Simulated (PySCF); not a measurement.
The PySCF input:
```python
from pyscf import gto, scf

mol = gto.M(
    atom='''
C     1.313529    0.256226   -0.021927
C     0.025909    0.374083   -0.010223
H     1.837879   -0.703925   -0.002493
H     2.496146    1.799067   -0.076481
C    -1.206401   -0.398851    0.024477
H    -1.008352   -1.478408    0.050837
H    -1.788968   -0.136455    0.908191
H    -1.809314   -0.183320   -0.858262
''',
    basis='sto-3g',
    charge=0,
    spin=1,
    verbose=4,
)

mf = scf.UHF(mol)
mf.kernel()
mo_i, mo_e, stable_i, stable_e = mf.stability(internal=True, external=True, return_status=True, nroots=6, tol=1e-6)
print('internally stable:', stable_i, ' externally stable:', stable_e)
if not stable_i:
    umf = mf.copy()
    umf.scf_summary = {}
    umf.kernel(umf.make_rdm1(mo_i, mf.mo_occ))
```

**Question.** Estimate the nuclear repulsion energy that PySCF with HF/STO-3G returns for this input.

**Answer.** 62.2400 Eh

**Question.** What is the computed HOMO energy (HF/STO-3G)?

**Answer.** -8.98 eV

**Question.** Give the <S^2> at the level HF/STO-3G.

**Answer.** 1.758

**Question.** Predict the total energy from HF/STO-3G.

**Answer.** -114.8796 Eh

One C–H bond of this C3H5 radical is stretched to 1.8 times its length, and the UHF solution is strongly spin-contaminated: a pure doublet has <S^2> = 0.75. The solution is stable in the stability analysis, which doesn't prove that it is the lowest.
